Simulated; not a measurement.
Results of a calculation; reference values are marked as such.
All-electron atom: Xe in [Kr] 4d10 5s2 5p4 6p2 (not the ground configuration).

Level of theory: scalar-relativistic Kohn-Sham, r2SCAN, spin-polarised, spherical densities, finite nucleus; open shells are filled with parallel spins first (spin-orbit coupling, left out, can overturn this in heavy ions); meta-GGA in the generalised Kohn-Sham scheme; Fermi nuclear charge, rms radius 4.7859 fm (a radial shooting solver on a logarithmic mesh with Libxc functionals).

Energy parts (eV):
total: -202648.007
kinetic: 213105.082
electron-nucleus: -489862.479
Hartree: 79190.710
exchange-correlation: -5081.320

Orbitals (lengths in bohr, moments of r in powers of bohr; r(90%) holds 90 % of the orbital's charge):
orbital  occ.  eigenvalue (eV)   <1/r>  r(90%)
1s up       1        -34443.08   58.10  0.0480
1s down     1        -34442.93   58.10  0.0480
2s up       1        -5387.825   13.35   0.177
2s down     1        -5387.803   13.35   0.177
2p up       3        -4832.557   12.73   0.163
2p down     3        -4832.461   12.73   0.163
3s up       1        -1118.250   4.808   0.449
3s down     1        -1118.176   4.807   0.449
3p up       3        -937.7702   4.561   0.456
3p down     3        -937.6669   4.560   0.456
3d up       5        -670.5102   4.311   0.440
3d down     5        -670.4006   4.311   0.440
4s up       1        -213.9099   1.945    1.03
4s down     1        -213.6669   1.944    1.03
4p up       3        -156.4294   1.787    1.12
4p down     3        -156.2106   1.786    1.12
4d up       5         -72.3714   1.512    1.33
4d down     5         -72.0502   1.515    1.32
5s up       1         -31.3916  0.7237    2.59
5s down     1         -29.1223  0.7254    2.61
5p up       3         -18.3898  0.6152    3.05
5p down     1         -16.1999  0.6093    3.11
6p up       2          -2.3080  0.1922    9.02

The highest occupied level is 6p up at -2.308 eV. Spin moment in Bohr magnetons: 4. The density falls to 0.001 e/bohr^3 at r = 5.88 bohr. Summed over all electrons, <r^2> = 131.8 bohr^2, which gives a Langevin (diamagnetic) susceptibility term of -104 x 10^-6 cm^3/mol.

Timing: the run behind this took 0.36 s on one thread (processor not recorded).
